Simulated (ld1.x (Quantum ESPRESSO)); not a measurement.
**revPBE TM semilocal dataset for Cm (Z = 96), scalar-relativistic all-electron reference.**

* Element: curium
* Generator: ld1.x (Quantum ESPRESSO) 7.5
* Type: norm-conserving Troullier–Martins (semilocal form)
* Functional: revPBE
* Relativity: scalar-relativistic
* Frozen core: [Xe] 4f14 5d10 6s2
* Valence charge: 16
* Reference configuration: 5f7 6p6 6d1 7s2 7p0
* Partial waves: 6p (bound): rc 1.65 bohr; 6d (bound): rc 4.00 bohr; 5f (bound): rc 1.20 bohr; 7s (bound): rc 3.20 bohr
* Local potential: the s channel
* Core correction: none

All-electron outer shells of the reference configuration (revPBE, scalar-relativistic, ld1.x):

| shell | level (eV) | outermost node (bohr) | outermost maximum (bohr) |
| --- | --- | --- | --- |
| 5d | -121.03 | 0.40 | 0.73 |
| 6s | -56.03 | 0.72 | 1.23 |
| 6p | -25.93 | 0.82 | 1.49 |
| 5f | -6.78 | 0.40 | 0.91 |
| 7s | -4.47 | 1.60 | 3.27 |
| 6d | -1.96 | 0.98 | 2.25 |
| 7p | -1.10 | 2.06 | 4.82 |

Does the generator finish with these settings?

Yes, a potential is produced.

Estimate the cutoffs (Ry, on a coarse ladder) from which the occupation-weighted sum of valence levels, in a spherical-Bessel basis at the reference potential, stays within 10 and 1 mRy of its value at 400 Ry.

160 Ry and 180 Ry.

Which valence shell sets the plane-wave cutoff?

5f: its level needs 160 Ry to come within 1 mRy, against 60 Ry for 6p.

Its largest configuration-test error is -90 meV (5f6 6p6 6d1 7s2 7p0). 2 of 7 tests not solved or not reliable. Not counted: 5f7 6p6 6d1 7s1 7p1 (solver errors, printed error -23.1 eV); 5f7 6p6 6d0 7s2 7p1 (solver errors, printed error -1.9 eV).

The calculation behind this took 3.3 s on one thread (processor not recorded).
